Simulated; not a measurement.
Ideal-gas functions of ClH3OSiSn, SMILES `[SiH3][O][Sn][Cl]` at 500 K and 1 bar, from a frequency run at PBE0-D4/def2-TZVP.

Molar mass 201.27 g/mol, point group Cs (symmetry number 1), electronic degeneracy 1, moments of inertia 169.746, 326.145, 489.993 u Å². Harmonic wavenumbers (cm⁻¹, unscaled): 65, 72, 90, 184, 338, 445, 725, 727, 950, 957, 958, 990, 2216, 2216, 2220.

Use S(trans) = R[1.5 ln M + 2.5 ln T − 1.1517]; rotational temperatures θ = 24.2544 K / I; S(rot) = R[ln(√π/σ · √(T³/θAθBθC)) + 1.5]; for each mode x = 1.438777 ν̃/T, S = R[x/(eˣ − 1) − ln(1 − e⁻ˣ)] and H = RT x/(eˣ − 1); 1 cm⁻¹ = 0.0119627 kJ/mol; R = 8.31446 J/(mol·K).

Task: By hand: the entropy, in J/(mol·K).

Result: Translation 185.8. Rotation: θ = 0.1429, 0.0744, 0.0495 K, giving 126.1. Vibration, mode by mode: 22.27, 21.42, 19.57, 13.70, 8.87, 6.80, 3.56, 3.54, 2.14, 2.10, 2.10, 1.95, 0.10, 0.10, 0.10, in all 108.3. Electronic 0.0. Sum 420.2 J/(mol·K).

Task: By hand: H − E and G − E in kJ/mol, counted from the electronic energy.

Result: Zero-point energy ½ × 13153 × 0.0119627 = 78.7; thermal vibration 24.5; translation, rotation and pV give 4 RT = 16.6. H − E = 119.8 kJ/mol, and G − E = 119.8 − 500 × 420.2/1000 = -90.3 kJ/mol.

Vibration gives 26 % of the entropy, 63.3 J/(mol·K) of it from the modes under 150 cm⁻¹: soft modes count most, and the harmonic formula is weakest for them. The sum counts one conformer and one mirror image; others add a mixing term.

Wall times of runs on this molecule (7 atoms): PBE0-D4/def2-TZVP relaxation, 43 s; PBE0-D4/def2-TZVP vibrational analysis, 2.8 min. They ran on 2 threads (processor not recorded). The program was a development build.
